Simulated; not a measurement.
Reaction (redistribution): `C[SiH2]CB(F)F` + `OB[SiH3]` → `C[SiH2]BO` + `FB(F)C[SiH3]`

Program: an electronic-structure code. Geometries: PBE0-D4/def2-TZVP. ΔE: electronic, gas phase. CCSD(T)/CBS is the MP2 limit (def2-TZVPP, def2-QZVPP) plus CCSD(T) − MP2 in def2-TZVPP, frozen cores. Each species was taken in one conformer, which may not be the lowest.

```tsv
species	CCSD(T)/CBS(def2) energy (Eh)
`C[SiH2]CB(F)F`	-593.93508
`OB[SiH3]`	-392.07510
`C[SiH2]BO`	-431.35068
`FB(F)C[SiH3]`	-554.65712
```

(1) Work out ΔE.

Largest T1 diagnostic among the species: 0.014.

## Answers

(1) ΔE = (-431.35068) + (-554.65712) − (-593.93508) − (-392.07510) = 0.00238 Eh = +6.2 kJ/mol.

Wall times of runs on species here: PBE0-D4/def2-TZVP vibrational analysis (2 runs), 57 s to 2.9 min each. They ran on 2 threads of Arm Neoverse V1. Shared hosts; development build.
